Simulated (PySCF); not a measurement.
Isomers of C6H13FOSi2.

All values: PBE0/pcSseg-1 (PySCF) at GFN2-xTB geometries, gas phase, one conformer each.

Question: Rank by dipole moment, lowest first.
A. `[CH3:1][SiH2:2][C:3](=[O:4])[C@@H:5]1[CH2:6][CH2:7][SiH2:8][C@H:9]1[F:10]` with C1–Si2–C3–O4 -5°, Si2–C3–C5–C6 -96°, C3–C5–C6–C7 -63°, C5–C6–C7–Si8 -32°, C6–C7–Si8–C9 6°, C7–Si8–C9–F10 -95°
B. `[CH2:1]=[CH:2][Si@@H:3]1[C@@H:4]([CH2:5][F:6])[CH2:7][Si@@H:8]1[O:9][CH3:10]` with C1–C2–Si3–C4 -141°, Si3–C4–C5–F6 175°, C7–Si8–O9–C10 81°, C2–Si3–C4–C5 134°, Si3–C4–C7–Si8 -14°, C4–C7–Si8–O9 118°, C2–Si3–Si8–C7 98°
C. `[CH3:1][CH2:2][O:3][C@@H:4]([F:5])[Si@@H:6]1[CH2:7][CH:8]=[CH:9][SiH2:10]1` with C1–C2–O3–C4 176°, C2–O3–C4–F5 65°, O3–C4–Si6–C7 176°
D. `[CH3:1][O:2][C@@H:3]1[CH:4]=[C:5]([SiH2:6][CH3:7])[C@@H:8]([F:9])[SiH2:10]1` with C1–O2–C3–C4 -64°, C4–C5–Si6–C7 -137°, O2–C3–C4–C5 -92°, C4–C5–C8–F9 -141°, C5–C8–Si10–C3 23°, O2–C3–Si10–C8 95°
E. `[CH3:1][O:2][CH2:3][SiH2:4][C:5]1=[CH:6][CH2:7][SiH2:8][C@@H:9]1[F:10]` with C1–O2–C3–Si4 178°, O2–C3–Si4–C5 -178°, C3–Si4–C5–C6 -8°
F. `[CH2:1]=[CH:2][CH2:3][C@@H:4]1[CH2:5][C@@H:6]([Si@H:7]([F:8])[SiH3:9])[O:10]1` with C1–C2–C3–C4 -117°, C2–C3–C4–C5 -72°, C5–C6–Si7–F8 -84°

Answer: C (1.24 D), F (1.64 D), D (2.07 D), B (2.34 D), A (2.96 D), E (3.58 D).

Question: Rank by the lowest Hirshfeld charge on any atom, highest value first.
A. `[CH3:1][C:2](=[O:3])[C@@H:4]([SiH3:5])[SiH2:6]/[CH:7]=[CH:8]\[CH2:9][F:10]` with C1–C2–C4–Si5 122°, C2–C4–Si6–C7 46°, C4–Si6–C7–C8 77°, C7–C8–C9–F10 -11°
B. `[CH2:1]=[CH:2][Si@@H:3]1[C@@H:4]([CH2:5][F:6])[CH2:7][Si@@H:8]1[O:9][CH3:10]` with C1–C2–Si3–C4 -141°, Si3–C4–C5–F6 175°, C7–Si8–O9–C10 81°, C2–Si3–C4–C5 134°, Si3–C4–C7–Si8 -14°, C4–C7–Si8–O9 118°, C2–Si3–Si8–C7 98°
C. `[CH2:1]=[CH:2][C@@H:3]1[C@H:4]([F:5])[CH2:6][CH2:7][Si@@H:8]1[O:9][SiH3:10]` with C1–C2–C3–C4 -136°, C7–Si8–O9–Si10 -80°, C2–C3–C4–F5 -47°, C3–C4–C6–C7 52°, C4–C6–C7–Si8 -34°, C6–C7–Si8–O9 127°
D. `[CH3:1][O:2][CH2:3][C@@H:4]1[SiH2:5][CH:6]=[CH:7][SiH2:8][C@H:9]1[F:10]` with C1–O2–C3–C4 171°, O2–C3–C4–Si5 -32°, C3–C4–Si5–C6 -166°, C4–Si5–C6–C7 9°, C6–C7–Si8–C9 16°, C7–Si8–C9–F10 -171°
E. `[CH3:1][O:2][C@@H:3]1[CH:4]=[C:5]([SiH2:6][CH3:7])[C@@H:8]([F:9])[SiH2:10]1` with C1–O2–C3–C4 -64°, C4–C5–Si6–C7 -137°, O2–C3–C4–C5 -92°, C4–C5–C8–F9 -141°, C5–C8–Si10–C3 23°, O2–C3–Si10–C8 95°
F. `[CH3:1][CH2:2][O:3][C@@H:4]([F:5])[Si@@H:6]1[CH2:7][CH:8]=[CH:9][SiH2:10]1` with C1–C2–O3–C4 176°, C2–O3–C4–F5 65°, O3–C4–Si6–C7 176°

Answer: D (-0.137 e), F (-0.160 e), E (-0.212 e), B (-0.229 e), A (-0.243 e), C (-0.301 e).

Question: Rank by HOMO–LUMO gap, highest first.
A. `[CH2:1]=[CH:2][CH2:3][C@@H:4]1[CH2:5][C@@H:6]([Si@H:7]([F:8])[SiH3:9])[O:10]1` with C1–C2–C3–C4 -117°, C2–C3–C4–C5 -72°, C5–C6–Si7–F8 -84°
B. `[CH3:1][SiH2:2][C:3](=[O:4])[C@@H:5]1[CH2:6][CH2:7][SiH2:8][C@H:9]1[F:10]` with C1–Si2–C3–O4 -5°, Si2–C3–C5–C6 -96°, C3–C5–C6–C7 -63°, C5–C6–C7–Si8 -32°, C6–C7–Si8–C9 6°, C7–Si8–C9–F10 -95°
C. `[CH3:1][CH2:2][O:3][C@@H:4]([F:5])[Si@@H:6]1[CH2:7][CH:8]=[CH:9][SiH2:10]1` with C1–C2–O3–C4 176°, C2–O3–C4–F5 65°, O3–C4–Si6–C7 176°
D. `[CH3:1][O:2][CH2:3][C@@H:4]1[SiH2:5][CH:6]=[CH:7][SiH2:8][C@H:9]1[F:10]` with C1–O2–C3–C4 171°, O2–C3–C4–Si5 -32°, C3–C4–Si5–C6 -166°, C4–Si5–C6–C7 9°, C6–C7–Si8–C9 16°, C7–Si8–C9–F10 -171°
E. `[CH3:1][C:2](=[O:3])[C@@H:4]([SiH3:5])[SiH2:6]/[CH:7]=[CH:8]\[CH2:9][F:10]` with C1–C2–C4–Si5 122°, C2–C4–Si6–C7 46°, C4–Si6–C7–C8 77°, C7–C8–C9–F10 -11°

Answer: C (7.25 eV), D (7.00 eV), A (6.54 eV), E (6.36 eV), B (5.51 eV).

All values together:

```json
{"SMILES": "C[SiH2]C[C@@H]1C(=O)C[SiH2][C@@H]1F", "μ (D)": "3.51", "HOMO (eV)": "-7.49", "LUMO (eV)": "-0.97", "lowest IAO charge (e)": "-0.712 (C)", "highest IAO charge (e)": "+0.772 (Si)", "lowest Hirshfeld charge (e)": "-0.216 (C)", "highest Hirshfeld charge (e)": "+0.347 (Si)"}
{"SMILES": "C=C[Si@@H]1[C@@H](CF)C[Si@@H]1OC", "μ (D)": "2.34", "HOMO (eV)": "-7.22", "LUMO (eV)": "-0.88", "lowest IAO charge (e)": "-0.629 (O)", "highest IAO charge (e)": "+0.847 (Si)", "lowest Hirshfeld charge (e)": "-0.229 (O)", "highest Hirshfeld charge (e)": "+0.329 (Si)"}
{"SMILES": "C[SiH2]C(=O)[C@@H]1CC[SiH2][C@H]1F", "μ (D)": "2.96", "HOMO (eV)": "-6.98", "LUMO (eV)": "-1.48", "lowest IAO charge (e)": "-0.712 (C)", "highest IAO charge (e)": "+0.740 (Si)", "lowest Hirshfeld charge (e)": "-0.207 (C)", "highest Hirshfeld charge (e)": "+0.343 (Si)"}
{"SMILES": "C=C[Si@@](F)(O[SiH3])C1CCC1", "μ (D)": "2.32", "HOMO (eV)": "-7.74", "LUMO (eV)": "-0.50", "lowest IAO charge (e)": "-0.880 (O)", "highest IAO charge (e)": "+1.493 (Si)", "lowest Hirshfeld charge (e)": "-0.295 (O)", "highest Hirshfeld charge (e)": "+0.495 (Si)"}
{"SMILES": "CC(=O)[C@@H]([SiH3])[SiH2]/C=C\\CF", "μ (D)": "4.11", "HOMO (eV)": "-7.09", "LUMO (eV)": "-0.73", "lowest IAO charge (e)": "-0.695 (C)", "highest IAO charge (e)": "+0.767 (Si)", "lowest Hirshfeld charge (e)": "-0.243 (O)", "highest Hirshfeld charge (e)": "+0.322 (Si)"}
{"SMILES": "CCO[C@@H](F)[Si@@H]1CC=C[SiH2]1", "μ (D)": "1.24", "HOMO (eV)": "-7.56", "LUMO (eV)": "-0.31", "lowest IAO charge (e)": "-0.546 (C)", "highest IAO charge (e)": "+0.607 (Si)", "lowest Hirshfeld charge (e)": "-0.160 (C)", "highest Hirshfeld charge (e)": "+0.267 (Si)"}
{"SMILES": "COC[SiH2]C1=CC[SiH2][C@@H]1F", "μ (D)": "3.58", "HOMO (eV)": "-7.36", "LUMO (eV)": "-0.32", "lowest IAO charge (e)": "-0.554 (C)", "highest IAO charge (e)": "+0.776 (Si)", "lowest Hirshfeld charge (e)": "-0.161 (C)", "highest Hirshfeld charge (e)": "+0.349 (Si)"}
{"SMILES": "C=C[C@@H]1[C@H](F)CC[Si@@H]1O[SiH3]", "μ (D)": "1.32", "HOMO (eV)": "-6.93", "LUMO (eV)": "0.08", "lowest IAO charge (e)": "-0.874 (O)", "highest IAO charge (e)": "+1.137 (Si)", "lowest Hirshfeld charge (e)": "-0.301 (O)", "highest Hirshfeld charge (e)": "+0.426 (Si)"}
{"SMILES": "COC[C@@H]1[SiH2]C=C[SiH2][C@H]1F", "μ (D)": "1.68", "HOMO (eV)": "-7.67", "LUMO (eV)": "-0.68", "lowest IAO charge (e)": "-0.416 (C)", "highest IAO charge (e)": "+0.755 (Si)", "lowest Hirshfeld charge (e)": "-0.137 (C)", "highest Hirshfeld charge (e)": "+0.327 (Si)"}
{"SMILES": "C=CC[C@@H]1C[C@@H]([Si@@H](F)[SiH3])O1", "μ (D)": "1.50", "HOMO (eV)": "-7.02", "LUMO (eV)": "-0.62", "lowest IAO charge (e)": "-0.546 (F)", "highest IAO charge (e)": "+0.929 (Si)", "lowest Hirshfeld charge (e)": "-0.208 (F)", "highest Hirshfeld charge (e)": "+0.355 (Si)"}
{"SMILES": "CO[C@@H]1C=C([SiH2]C)[C@@H](F)[SiH2]1", "μ (D)": "2.07", "HOMO (eV)": "-7.30", "LUMO (eV)": "-0.67", "lowest IAO charge (e)": "-0.718 (C)", "highest IAO charge (e)": "+0.766 (Si)", "lowest Hirshfeld charge (e)": "-0.212 (C)", "highest Hirshfeld charge (e)": "+0.341 (Si)"}
{"SMILES": "C=CC[C@@H]1C[C@@H]([Si@H](F)[SiH3])O1", "μ (D)": "1.64", "HOMO (eV)": "-7.01", "LUMO (eV)": "-0.47", "lowest IAO charge (e)": "-0.547 (F)", "highest IAO charge (e)": "+0.939 (Si)", "lowest Hirshfeld charge (e)": "-0.219 (F)", "highest Hirshfeld charge (e)": "+0.351 (Si)"}
```

Conformers: `[CH3:1][SiH2:2][CH2:3][C@@H:4]1[C:5](=[O:6])[CH2:7][SiH2:8][C@@H:9]1[F:10]` with C1–Si2–C3–C4 113°, Si2–C3–C4–C5 -51°, C3–C4–C5–O6 14°, C4–C5–C7–Si8 24°, C5–C7–Si8–C9 -3°, C7–Si8–C9–F10 99°; `[CH2:1]=[CH:2][Si@@H:3]1[C@@H:4]([CH2:5][F:6])[CH2:7][Si@@H:8]1[O:9][CH3:10]` with C1–C2–Si3–C4 -141°, Si3–C4–C5–F6 175°, C7–Si8–O9–C10 81°, C2–Si3–C4–C5 134°, Si3–C4–C7–Si8 -14°, C4–C7–Si8–O9 118°, C2–Si3–Si8–C7 98°; `[CH3:1][SiH2:2][C:3](=[O:4])[C@@H:5]1[CH2:6][CH2:7][SiH2:8][C@H:9]1[F:10]` with C1–Si2–C3–O4 -5°, Si2–C3–C5–C6 -96°, C3–C5–C6–C7 -63°, C5–C6–C7–Si8 -32°, C6–C7–Si8–C9 6°, C7–Si8–C9–F10 -95°; `[CH2:1]=[CH:2][Si@@:3]([F:4])([O:5][SiH3:6])[CH:7]1[CH2:8][CH2:9][CH2:10]1` with C1–C2–Si3–F4 -128°, C2–Si3–O5–Si6 101°, C2–Si3–C7–C8 -58°, Si3–C7–C8–C9 -133°, C7–C8–C9–C10 12°, C8–C9–C10–C7 -12°, Si3–C7–C10–C9 133°; `[CH3:1][C:2](=[O:3])[C@@H:4]([SiH3:5])[SiH2:6]/[CH:7]=[CH:8]\[CH2:9][F:10]` with C1–C2–C4–Si5 122°, C2–C4–Si6–C7 46°, C4–Si6–C7–C8 77°, C7–C8–C9–F10 -11°; `[CH3:1][CH2:2][O:3][C@@H:4]([F:5])[Si@@H:6]1[CH2:7][CH:8]=[CH:9][SiH2:10]1` with C1–C2–O3–C4 176°, C2–O3–C4–F5 65°, O3–C4–Si6–C7 176°; `[CH3:1][O:2][CH2:3][SiH2:4][C:5]1=[CH:6][CH2:7][SiH2:8][C@@H:9]1[F:10]` with C1–O2–C3–Si4 178°, O2–C3–Si4–C5 -178°, C3–Si4–C5–C6 -8°; `[CH2:1]=[CH:2][C@@H:3]1[C@H:4]([F:5])[CH2:6][CH2:7][Si@@H:8]1[O:9][SiH3:10]` with C1–C2–C3–C4 -136°, C7–Si8–O9–Si10 -80°, C2–C3–C4–F5 -47°, C3–C4–C6–C7 52°, C4–C6–C7–Si8 -34°, C6–C7–Si8–O9 127°; `[CH3:1][O:2][CH2:3][C@@H:4]1[SiH2:5][CH:6]=[CH:7][SiH2:8][C@H:9]1[F:10]` with C1–O2–C3–C4 171°, O2–C3–C4–Si5 -32°, C3–C4–Si5–C6 -166°, C4–Si5–C6–C7 9°, C6–C7–Si8–C9 16°, C7–Si8–C9–F10 -171°; `[CH2:1]=[CH:2][CH2:3][C@@H:4]1[CH2:5][C@@H:6]([Si@@H:7]([F:8])[SiH3:9])[O:10]1` with C1–C2–C3–C4 119°, C2–C3–C4–C5 -72°, C5–C6–Si7–F8 -2°; `[CH3:1][O:2][C@@H:3]1[CH:4]=[C:5]([SiH2:6][CH3:7])[C@@H:8]([F:9])[SiH2:10]1` with C1–O2–C3–C4 -64°, C4–C5–Si6–C7 -137°, O2–C3–C4–C5 -92°, C4–C5–C8–F9 -141°, C5–C8–Si10–C3 23°, O2–C3–Si10–C8 95°; `[CH2:1]=[CH:2][CH2:3][C@@H:4]1[CH2:5][C@@H:6]([Si@H:7]([F:8])[SiH3:9])[O:10]1` with C1–C2–C3–C4 -117°, C2–C3–C4–C5 -72°, C5–C6–Si7–F8 -84°.

Cost: 12 timed runs behind this (PBE0/pcSseg-1 NMR shielding; inputs of 23 atoms) took 71 s to 2.5 min of wall time each (median 2.1 min), on one thread of Arm Neoverse N1 or Arm Neoverse V1. The hosts were shared with other jobs.
